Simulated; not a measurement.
Reactions of CH5BOSSi, SMILES `[SiH3]OBC=S`.

Isolated molecules relaxed with PBE0-D4/def2-TZVP; ΔE leaves out vibrations. CCSD(T)/CBS adds triple-zeta CCSD(T) − MP2 to the extrapolated MP2 energy (def2 sets, frozen cores). This one scheme is used for every species. Elements past krypton have def2 core potentials. For Ge, In, Se outer-core shells are correlated without core-valence functions, which leaves a few kJ/mol of doubt a bond. Scalar relativity is left out up to krypton. Each species was taken in one conformer, which may not be the lowest. Close contacts that the SMILES don't draw, and that count in the energies: S···B 2.18 Å in `[SiH3][SiH2]BC=S`; S···B 2.17 Å in `BC=S`.

| reaction | CCSD(T)/CBS(def2) (eV) |
| --- | --- |
| `[SiH3]OBC=S` → `OBC=S` + `[SiH2]` | 3.30 |
| `[SiH3]OBC=S` + `COCO` → `COBO[SiH3]` + `OCC=S` | ? |
| `[SiH3]OBC=S` + NH₃ → `NBO[SiH3]` + `C=S` | -1.08 |
| `[SiH3]OBC=S` + CH₃OH → `OCBO[SiH3]` + `C=S` | ? |
| `[SiH3]OBC=S` + `CC[SeH]` → `CC[Se][SiH3]` + `OBC=S` | 0.23 |
| `[SiH3]OBC=S` + `[OH][GeH]` → `[SiH3][O][GeH]` + `OBC=S` | -0.10 |
| `[SiH3]OBC=S` + `C[O][Al]([OH])[F]` → `OBC=S` + `C[O][Al]([F])[O][SiH3]` | -0.25 |
| `[SiH3]OBC=S` + disilane → `[SiH3][SiH2]BC=S` + silanol | 1.32 |
| `[SiH3]OBC=S` + H₂ → `BC=S` + silanol | ? |
| `[SiH3]OBC=S` + `[OH][In]([F])[F]` → `[F][In]([F])[O][SiH3]` + `OBC=S` | -0.15 |

(1) Fill in the missing values. (Best estimate.)

Largest T1 diagnostic: 0.021, for `BC=S`.

Answers

(1) The program gave: `[SiH3]OBC=S` + `COCO` → `COBO[SiH3]` + `OCC=S`: -1.67 eV; `[SiH3]OBC=S` + CH₃OH → `OCBO[SiH3]` + `C=S`: +0.18 eV; `[SiH3]OBC=S` + H₂ → `BC=S` + silanol: +1.14 eV.

Wall-clock times of runs on species here (2 to 12 atoms): PBE0-D4/def2-TZVP relaxation (24 runs), 0.15 s to 1.7 min each on 2 to 4 threads, plus one NVIDIA H100 GPU for one of the runs; PBE0-D4/def2-TZVP vibrational analysis (20 runs), 0.15 s to 4 min each on 2 to 4 threads. They ran on various AMD EPYC, Arm Neoverse and Intel Xeon processors (where recorded). Some hosts and some GPUs were shared with other jobs. The program was a development build.
